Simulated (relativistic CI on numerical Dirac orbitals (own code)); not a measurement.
Md CI: computed level list

Calculated at this level of theory: Dirac equation for one electron, model QED (radiative potential, 1s self-energy scaled to tabulated hydrogen-like ionisation energies) (own radial code, finite nucleus).

Configuration list: 1s, 2s, 2p, 3s, 3p, 3d, 4s, 4p, 4d, 4f, 5s, 5p, 5d, 5f, 5g, 6s, 6p, 6d. Levels of other configurations are missing.

The lowest level is 1s 2S_1/2, with 100 % of that term; Hund's rules for 1s give 2S with J = 1/2, in agreement.

```tsv
No.	Configuration	Term	J	E (eV)	%	Landé g
1	1s	2S	1/2	0	100	1.574
2	2p	2P°	1/2	121563	100	0.553
3	2s	2S	1/2	121706	100	1.890
4	2p	2P°	3/2	128819	100	1.259
5	3p	2P°	1/2	146430	100	0.618
6	3s	2S	1/2	146472	100	1.954
7	3d	2D	3/2	148590	100	0.766
8	3p	2P°	3/2	148595	100	1.300
9	3d	2D	5/2	149105	100	1.169
10	4p	2P°	1/2	154797	100	0.640
11	4s	2S	1/2	154815	100	1.976
12	4d	2D	3/2	155694	100	0.781
13	4p	2P°	3/2	155696	100	1.315
14	4f	2F°	5/2	155913	100	0.839
15	4d	2D	5/2	155913	100	1.183
16	4f	2F°	7/2	156016	100	1.126
17	5p	2P°	1/2	158535	100	0.650
18	5s	2S	1/2	158544	100	1.986
19	5d	2D	3/2	158987	100	0.787
20	5p	2P°	3/2	158988	100	1.322
21	5f	2F°	5/2	159099	100	0.845
22	5d	2D	5/2	159099	100	1.189
23	5g	2G	7/2	159152	100	0.877
24	5f	2F°	7/2	159152	100	1.132
25	5g	2G	9/2	159183	100	1.100
26	6p	2P°	1/2	160512	100	0.655
27	6s	2S	1/2	160517	100	1.991
28	6d	2D	3/2	160770	100	0.791
29	6p	2P°	3/2	160770	100	1.326
30	6d	2D	5/2	160835	100	1.193
```

Energies count from the lowest computed level; ° marks odd parity.

Time and hardware: a run of the calculation behind this took 0.93 s of wall time on one thread (processor not recorded).
